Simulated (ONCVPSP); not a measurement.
PBE ONCV dataset for protactinium (Pa), scalar-relativistic all-electron reference.

ONCVPSP 4.0.1 input, shortened (lines: element, Z, core and valence counts, functional; n l f; lmax; l rc ep ncon nbas qcut; lloc lpopt rc5 dvloc0; l nproj debl; icmod fcfact rcfact), PBE, scalar-relativistic:

```
  Pa 91.00   13    5        4      upf
    1    0    2.00
    2    0    2.00
    2    1    6.00
    3    0    2.00
    3    1    6.00
    3    2   10.00
    4    0    2.00
    4    1    6.00
    4    2   10.00
    4    3   14.00
    5    0    2.00
    5    1    6.00
    5    2   10.00
    5    3    2.00
    6    0    2.00
    6    1    6.00
    6    2    1.00
    7    0    2.00
    3
    0    2.40    0.00    4    8    6.20
    1    2.15    0.00    4    8    3.20
    2    3.20    0.00    4    7    2.50
    3    1.35    0.00    5    8    8.70
    4    5    1.10    4.00
    0    2    1.30
    1    1    2.20
    2    1    2.50
    3    2    2.30
    3    4.75    1.55
```

All-electron outer shells of the reference configuration (PBE, scalar-relativistic, ld1.x):

| shell | level (eV) | outermost node (bohr) | outermost maximum (bohr) |
| --- | --- | --- | --- |
| 5d | -93.11 | 0.43 | 0.82 |
| 6s | -45.67 | 0.80 | 1.39 |
| 6p | -22.40 | 0.91 | 1.65 |
| 7s | -4.16 | 1.79 | 3.54 |
| 6d | -2.37 | 1.10 | 2.46 |
| 5f | -2.35 | 0.45 | 1.11 |

Question: Estimate the cutoffs (Ha) at which the residual kinetic energy of the hardest occupied pseudo-wave falls to 1 and 0.1 mHa per electron.

Answer: 108 Ha and 136 Ha.

Question: Does the potential have ghost states?

Answer: Ghosts flagged at negative energy: s at -252.7 eV, p at -84.4 eV, d at -0.78 eV; no localised positive-energy state flagged. A true bound ghost makes a file unfit for plane-wave use.

Question: Which valence shell sets the plane-wave cutoff?

Answer: 5f: 108 Ha for 1 mHa per electron, against 32 Ha for 6p.

Its largest configuration-test error is +8.5 meV (5f2 6s2 6p6 6d1 7s0). 2 of 4 tests not solved or not reliable.

Run time: the ONCVPSP run behind this took 6.5 s (wall time) on one thread (processor not recorded).
